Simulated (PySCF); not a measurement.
# How the method changes the constants of AtF

State: ¹Σ⁺ (singlet), closed shell. Set-up: At aug-cc-pVDZ-PP with ECP60, F aug-cc-pVDZ; scalar-relativistic core potentials (PySCF 2.14). De refers to At + F in their high-spin ground configurations, without counterpoise correction. A positive dipole means At(−)F(+).

```
      Level  Re (Å)  ωe (cm⁻¹)  De (eV)  μ (D)
        RHF   1.998        640     0.70  -2.99
    RHF-MP2   2.035        585     2.95    n/a
RHF-SCS-MP2   2.039        579     2.80    n/a
   RHF-CCSD   2.030        591     2.55    n/a
RHF-CCSD(T)   2.039        574     2.70    n/a
        PBE   2.063        548     3.24  -2.49
       TPSS   2.054        559     3.09  -2.46
     r²SCAN   2.042        572     2.86  -2.48
    r²SCANh   2.033        584     2.69  -2.52
       PBE0   2.030        588     2.74  -2.59
        M06   2.038        573     3.12  -2.85
      HSE06   2.034        584     2.76  -2.59
```

The bond length runs from 1.998 Å (RHF) to 2.063 Å (PBE). De spans 0.70 eV (RHF, mean field) to 3.24 eV (PBE, GGA). Correlation at CCSD(T) changes the Hartree–Fock bond energy by +2.00 eV; the triples alone change it by +0.15 eV.

Correlated steps freeze 5 core orbitals. Correlated levels converge slowly with the basis: in double zeta they bind strong bonds too weakly, by up to about 1 eV, and carry superposition errors of some tenths. These are scalar-relativistic numbers at best; spin–orbit coupling would shift them, the dissociation energy most. Where the molecule has an RHF reference, its open-shell atoms are computed with UHF.

The whole job (state search and all levels along the bond) took about 2.5 min on 1 thread of Arm Neoverse V1 (shared host), peak memory 0.68 GiB.
